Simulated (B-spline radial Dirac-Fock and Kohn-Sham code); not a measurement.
# Core and valence levels of Cu³⁺

System: copper as Cu³⁺ in the configuration [Ar] 3d8, inside a Watson sphere of charge -3 and radius 2.2 Å (a model of the Madelung potential; inside it an electron's potential energy is raised by 19.6 eV); nuclear rms radius 3.8823 fm (A = 63).

Level of theory: Dirac-Fock energy differences between relaxed states, corrected for Breit and QED terms; a radial atomic solver. Correlation energy is missing from these numbers. Energies are counted from the vacuum level.

All terms are in eV, carry their sign (relaxation lowers the binding energy) and add up to the binding energy; ⟨r⟩ is the mean radius of the orbital in the initial state.

| subshell | −ε (Koopmans) | relaxation | Gaunt | retardation | QED | binding energy | ⟨r⟩ (bohr) |
| --- | --- | --- | --- | --- | --- | --- | --- |
| K (1s) | 9080.4 | -44.17 | -11.76 | 0.75 | -5.22 | 9020.0 | 0.052 |
| L1 (2s) | 1163.2 | -20.49 | -0.79 | 0.02 | -0.54 | 1141.4 | 0.234 |
| L2 (2p1/2) | 1017.5 | -22.35 | -1.49 | 0.16 | 0.07 | 993.9 | 0.204 |
| L3 (2p3/2) | 996.7 | -22.06 | -1.03 | 0.17 | 0.02 | 973.8 | 0.207 |
| M1 (3s) | 168.0 | -4.42 | -0.08 | 0.00 | -0.08 | 163.4 | 0.705 |
| M2 (3p1/2) | 120.3 | -4.18 | -0.16 | 0.02 | 0.01 | 116.0 | 0.731 |
| M3 (3p3/2) | 117.5 | -4.05 | -0.10 | 0.02 | 0.00 | 113.4 | 0.740 |
| M4,5 (3d) | 40.88 | -3.43 | 0.01 | 0.00 | 0.00 | 37.46 | 0.847 |

For the deepest level, K (1s), the Breit terms make up -0.122 % of the binding energy, QED -0.058 % and orbital relaxation -0.490 %.

Spin-orbit splittings: 2p 20.05 eV, 3p 2.64 eV.

Values without a named source are computed, but for edge energies of neutral atoms, which are taken from tables.
